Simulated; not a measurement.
Gas-phase electronic energies from the program, PBE0-D4/def2-TZVP geometries. CCSD(T)/CBS is the MP2 limit (def2-TZVPP, def2-QZVPP) plus CCSD(T) − MP2 in def2-TZVPP, frozen cores. DFT in def2-TZVPP. B3LYP here is the variant with VWN-RPA as its local correlation; programs differ in this. Each species was taken in one conformer, which may not be the lowest.

Reaction (ligand exchange at the Si–C bond): `FCNC[SiH3]` + `B[SiH](O)[SiH3]` → `B[SiH]([SiH3])O[SiH3]` + `CNCF`

CCSD(T)/CBS gives -118.8 kJ/mol.

(1) Another level gave -115.8 kJ/mol. Which?
A. PBE0-D4/def2-TZVPP
B. ωB97M-V/def2-TZVPP
C. PBE-D4/def2-TZVPP
D. B3LYP-D4/def2-TZVPP

Largest T1 diagnostic among the species: 0.014.

Answers

(1) B. ωB97M-V -115.8, B3LYP-D4 -122.2, PBE-D4 -103.5, PBE0-D4 -110.3 kJ/mol.

From PBE to PBE0 (25 % exact exchange), in def2-TZVPP and without D4, ΔE moves by −6.7 kJ/mol. In def2-TZVPP, CCSD(T) changes the Hartree–Fock value by +21.6 kJ/mol (the triples alone add +3.0 kJ/mol) and MP2 changes it by +19.7 kJ/mol.

CCSD(T)/CBS has its own doubt, a few kJ/mol and more with outer-core shells, so smaller differences from it don't rank the levels.

Wall-clock times of runs on species here (10 to 14 atoms): PBE-D4/def2-TZVPP single point (4 runs), 2.2 to 4.1 s each; CCSD(T)/def2-TZVPP single point (4 runs), 72 s to 11 min each. They ran on 2 to 4 threads of various AMD EPYC, Arm Neoverse and Intel Xeon processors. The hosts were shared with other jobs. The program was a development build.
